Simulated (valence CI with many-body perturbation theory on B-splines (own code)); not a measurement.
**Level structure of Lv¹¹¹⁺**

Calculated by relativistic CI+MBPT: three valence electrons over a frozen Dirac-Fock core [He], radial functions for each j: 11 s, 11 p, 10 d, 8 f, 5 g, 2 h, with the one-electron correlation potential Σ1, the two-electron term Σ2, the three-electron term Σ3, Breit, model QED; selected CI, second order for the rest, scaled by the run's own slope (own B-spline code, finite nucleus).

No measured spectrum was set against this ion. As an estimate, large intervals hold to a few tenths of a per cent, small ones and those within an open d or f shell to about a per cent. The start configuration was taken from a lighter ion of the sequence.

Levels 46 to 90 of 224, with energies above the lowest level, (2s^2 2p1/2) J=1/2. "Leading %" is the weight of the configuration and term that name the level; weights of strongly mixed levels are sums over their largest components and can fall short. In the jj column 3d3/2^4 stands for four electrons in 3d with j = 3/2.

```
No.  Configuration  Term    J  E (× 10³ cm⁻¹)  Leading %  Second component      g              Leading jj
 46         2s2p4s   ⁴P°  1/2          373480         83   17 % 2s2p4s ²P°  2.284     2s 2p1/2 4s (100 %)
 47         2s2p4s   ⁴P°  3/2          373740         56   44 % 2s2p4s ²P°  1.444     2s 2p1/2 4s (100 %)
 48         2s2p4p    ⁴D  1/2          373750         70    20 % 2s2p4p ²P  0.257  2s 2p1/2 4p1/2 (100 %)
 49         2s2p4s   ²P°  1/2          373920         94    6 % 2s2p4s ⁴P°  0.601     2s 2p1/2 4s (100 %)
 50         2s2p4p    ⁴D  3/2          374010         38    37 % 2s2p4p ²D  0.998  2s 2p1/2 4p1/2 (100 %)
 51         2s2p4p    ⁴P  1/2          374290         43    32 % 2s2p4p ²S  1.740  2s 2p1/2 4p1/2 (100 %)
 52          2p²4s    ⁴P  1/2          377560         43     32 % 2p²4s ²S  1.969       2p1/2^2 4s (97 %)
 53          2p²4p   ²P°  1/2          377780         48    36 % 2p²4p ⁴D°  0.631    2p1/2^2 4p1/2 (97 %)
 54          2s²4p   ²P°  3/2          385910         97                    1.310       2s^2 4p3/2 (97 %)
 55          2s²4d    ²D  3/2          386200         97                    0.776       2s^2 4d3/2 (97 %)
 56         2s2p4p    ⁴P  3/2          387570         31    26 % 2s2p4p ⁴D  1.368  2s 2p1/2 4p3/2 (100 %)
 57         2s2p4d   ⁴F°  3/2          387820         56   16 % 2s2p4d ²D°  0.685  2s 2p1/2 4d3/2 (100 %)
 58         2s2p4p    ²D  5/2          387850         44    39 % 2s2p4p ⁴D  1.259  2s 2p1/2 4p3/2 (100 %)
 59         2s2p4p    ²D  3/2          387870         40    27 % 2s2p4p ²P  1.218  2s 2p1/2 4p3/2 (100 %)
 60         2s2p4p    ²P  1/2          387870         45    22 % 2s2p4p ²S  1.396  2s 2p1/2 4p3/2 (100 %)
 61         2s2p4d   ²F°  5/2          388080         40   34 % 2s2p4d ⁴F°  0.940  2s 2p1/2 4d3/2 (100 %)
 62         2s2p4d   ²D°  3/2          388140         29   22 % 2s2p4d ²P°  0.977  2s 2p1/2 4d3/2 (100 %)
 63         2s2p4d   ⁴D°  1/2          388170         51   44 % 2s2p4d ²P°  0.505  2s 2p1/2 4d3/2 (100 %)
 64          2s²4d    ²D  5/2          389000         97                    1.179       2s^2 4d5/2 (97 %)
 65          2s²4f   ²F°  5/2          389110         97                    0.835       2s^2 4f5/2 (97 %)
 66          2s²4f   ²F°  7/2          390380         97                    1.122       2s^2 4f7/2 (97 %)
 67         2s2p4d   ⁴D°  5/2          390630         29   26 % 2s2p4d ⁴P°  1.238  2s 2p1/2 4d5/2 (100 %)
 68         2s2p4f    ⁴G  5/2          390710         42    19 % 2s2p4f ²D  0.843  2s 2p1/2 4f5/2 (100 %)
 69         2s2p4d   ²F°  7/2          390890         44   34 % 2s2p4d ⁴F°  1.179  2s 2p1/2 4d5/2 (100 %)
 70         2s2p4d   ²F°  5/2          390940         37   30 % 2s2p4d ²D°  1.117  2s 2p1/2 4d5/2 (100 %)
 71         2s2p4d   ²P°  3/2          390960         39   28 % 2s2p4d ²D°  1.176   2s 2p1/2 4d5/2 (99 %)
 72         2s2p4f    ²G  7/2          390980         42    31 % 2s2p4f ⁴G  0.934  2s 2p1/2 4f5/2 (100 %)
 73         2s2p4f    ⁴G  5/2          391000         32    31 % 2s2p4f ²F  0.866  2s 2p1/2 4f5/2 (100 %)
 74         2s2p4f    ⁴F  3/2          391020         45    44 % 2s2p4f ²D  0.696  2s 2p1/2 4f5/2 (100 %)
 75          2p²4p   ²P°  3/2          391610         37    18 % 2p²4p ⁴D°  1.309    2p1/2^2 4p3/2 (95 %)
 76          2p²4d    ²D  3/2          391820         44     30 % 2p²4d ⁴F  0.776    2p1/2^2 4d3/2 (97 %)
 77         2s2p4f    ⁴D  7/2          391980         26    26 % 2s2p4f ⁴F  1.133  2s 2p1/2 4f7/2 (100 %)
 78         2s2p4f    ²G  9/2          392250         44    31 % 2s2p4f ⁴G  1.135  2s 2p1/2 4f7/2 (100 %)
 79         2s2p4f    ²F  7/2          392270         31    29 % 2s2p4f ⁴D  1.114  2s 2p1/2 4f7/2 (100 %)
 80         2s2p4f    ²D  5/2          392280         42    26 % 2s2p4f ²F  1.105  2s 2p1/2 4f7/2 (100 %)
 81          2p²4d    ²D  5/2          394630         39     17 % 2p²4d ⁴D  1.179    2p1/2^2 4d5/2 (97 %)
 82          2p²4f   ²F°  5/2          394680         43    28 % 2p²4f ⁴G°  0.835    2p1/2^2 4f5/2 (97 %)
 83         2s2p3s   ⁴P°  5/2          394910        100                    1.500     2s 2p3/2 3s (100 %)
 84         2s2p3s   ²P°  3/2          395440         72   28 % 2s2p3s ⁴P°  1.325     2s 2p3/2 3s (100 %)
 85          2p²4f   ²F°  7/2          395950         39    16 % 2p²4f ²G°  1.122    2p1/2^2 4f7/2 (97 %)
 86         2s2p3p    ²D  5/2          396030         44    38 % 2s2p3p ⁴D  1.233   2s 2p3/2 3p1/2 (98 %)
 87         2s2p3p    ⁴P  3/2          396130         45    28 % 2s2p3p ⁴S  1.552   2s 2p3/2 3p1/2 (99 %)
 88         2s2p3s   ²P°  1/2          396520         89   11 % 2s2p3s ⁴P°  0.799     2s 2p3/2 3s (100 %)
 89         2s2p3s   ²P°  3/2          396730         83   16 % 2s2p3s ⁴P°  1.324      2s 2p3/2 3s (99 %)
 90         2s2p3p    ²P  1/2          397470         43    20 % 2s2p3p ²S  1.243   2s 2p3/2 3p1/2 (92 %)
```

Cost: the run behind this took 2.7 min of wall time on one thread of Intel Xeon Platinum 8259CL (Skylake/Cascade Lake). The host was shared with other jobs.
